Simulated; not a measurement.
Reactions of C2H5GaO, SMILES `C=[C](O)[GaH2]`.

Calculated with an electronic-structure code (gas phase, PBE0-D4/def2-TZVP geometries, no zero-point term in ΔE). CCSD(T)/CBS is the MP2 limit (def2-TZVPP, def2-QZVPP) plus CCSD(T) − MP2 in def2-TZVPP, frozen cores. This one scheme is used for every species, atoms too. No spin–orbit coupling; open shells (•) take unrestricted orbitals. Spin–orbit coupling would lower the free atoms: a little for C, O; clearly for Ga. For Ga outer-core shells are correlated without core-valence functions, so the limit isn't a true one: a few kJ/mol of doubt a bond, and 10 to 20 or more in all where bonds break to atoms. Scalar relativity is left out up to krypton. Each species was taken in one conformer, which may not be the lowest. Close contacts that the SMILES don't draw, and that count in the energies: Ga···O 2.46 Å in `[CH2]1O[CH2][GaH]1`.

**Question.** Order these by ΔE at CCSD(T)/CBS, lowest first. (Estimate.)
A. `C=[C](O)[GaH2]` → `[GaH2][CH]1CO1`
B. `C=[C](O)[GaH2]` → `[CH2]1O[CH2][GaH]1`
C. `C=[C](O)[GaH2]` → `C[C](=O)[GaH2]`
D. `C=[C](O)[GaH2]` + H–F → `C=[C](F)[GaH2]` + H₂O
E. `C=[C](O)[GaH2]` + H₂ → `C=[CH][GaH2]` + H₂O
F. `C=[C](O)[GaH2]` + H₂O → `C=C(O)O` + `[GaH3]`
G. `C=[C](O)[GaH2]` → 2 C• + Ga• + 5 H• + O•

**Answer.** E (-20.7 kcal/mol), C (-5.9 kcal/mol), D (+2.6 kcal/mol), F (+11.2 kcal/mol), B (+16.6 kcal/mol), A (+19.8 kcal/mol), G (+752.7 kcal/mol).

Largest T1 diagnostic: 0.017, for `C[C](=O)[GaH2]`.

Wall times of runs on species here (2 to 9 atoms): CCSD(T)/def2-QZVPP single point (4 runs), 0.15 to 29 s each on 2 threads; PBE0-D4/def2-TZVP vibrational analysis (11 runs), 0.15 s to 2.6 min each on 2 to 4 threads. They ran on various AMD EPYC, Arm Neoverse and Intel Xeon processors (where recorded). Some hosts were shared, and the program was a development build.
